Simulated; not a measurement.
Cost and result for the atomization energy of C2H3BClFS, SMILES `F/C=C(\Cl)BS` (9 atoms, 8 bonds).

```json
{"atom": "F1", "x (Å)": "0.120", "y (Å)": "-2.439", "z (Å)": "-1.482"}
{"atom": "C2", "x (Å)": "0.265", "y (Å)": "-1.179", "z (Å)": "-1.123"}
{"atom": "C3", "x (Å)": "-0.190", "y (Å)": "-0.674", "z (Å)": "0.027"}
{"atom": "Cl4", "x (Å)": "-1.024", "y (Å)": "-1.700", "z (Å)": "1.138"}
{"atom": "B5", "x (Å)": "0.048", "y (Å)": "0.810", "z (Å)": "0.321"}
{"atom": "S6", "x (Å)": "-0.542", "y (Å)": "1.519", "z (Å)": "1.839"}
{"atom": "H7", "x (Å)": "0.795", "y (Å)": "-0.579", "z (Å)": "-1.854"}
{"atom": "H8", "x (Å)": "0.629", "y (Å)": "1.475", "z (Å)": "-0.480"}
{"atom": "H9", "x (Å)": "-0.102", "y (Å)": "2.767", "z (Å)": "1.614"}
```

Total charge 0; spin multiplicity 1. All single points use the PBE0-D4/def2-TZVP geometry. It is one conformer, not always the lowest. Program: an electronic-structure code. All runs use 4 threads of an Arm Neoverse V1 on a shared host. Times are those of one run each, without the atoms' runs, and a repeat can differ threefold. Electronic energies, without spin–orbit coupling; frozen cores. CCSD(T)/CBS adds CCSD(T) − MP2 in def2-TZVPP to the MP2 limit, and its time is that of the two runs behind it. T1 = 0.014. B3LYP takes the VWN-RPA correlation (the form of Gaussian; ORCA's B3LYP/G).

CCSD(T)/CBS is a level of theory with its own doubt, some kJ/mol a heavy atom from the limit and from the frozen cores, so smaller differences don't rank the functionals.

| level | functions | wall time | atomization (kcal/mol) | difference from CCSD(T)/CBS | per bond |
| --- | --- | --- | --- | --- | --- |
| PBE-D4/def2-TZVPP (with forces) | 250 | 2.6 s | 857.8 | 39.3 | 4.9 |
| PBE0-D4/def2-TZVPP | 250 | 3.6 s | 835.0 | 16.5 | 2.1 |
| B3LYP-D4/def2-TZVPP (with forces) | 250 | 5.5 s | 821.8 | 3.3 | 0.4 |
| r2SCAN-D4/def2-TZVPP (with forces) | 250 | 6 s | 833.6 | 15.1 | 1.9 |
| B2PLYP/def2-TZVPP | 250 | 6.5 s | 813.0 | -5.5 | -0.7 |
| ωB97X-V/def2-TZVPP | 250 | 8.5 s | 824.9 | 6.4 | 0.8 |
| ωB97M-V/def2-TZVPP (with forces) | 250 | 13 s | 828.3 | 9.8 | 1.2 |
| MP2/def2-QZVPP | 458 | 21 s | 836.9 | 18.4 | 2.3 |
| CCSD(T)/def2-TZVPP | 250 | 3.1 min | 796.0 | -22.5 | -2.8 |
| CCSD(T)/CBS(def2) | – | 3.4 min | 818.5 | 0.0 | 0.0 |

From PBE to PBE0 (25 % exact exchange), in def2-TZVPP and without D4, the atomization energy moves by −21.9 kcal/mol: exact exchange takes away binding that semilocal exchange gives to molecules. The D4 term adds +9.2 kcal/mol with B3LYP and +4.8 kcal/mol with PBE0; it sums over pairs of atoms, weighted by their polarisabilities, and B3LYP, whose exchange is more repulsive, gets the larger term. In def2-TZVPP, CCSD(T) changes the Hartree–Fock value by +207.4 kcal/mol (the triples alone add +18.2 kcal/mol) and MP2 changes it by +235.1 kcal/mol; breaking electron pairs costs correlation energy, which Hartree–Fock lacks.
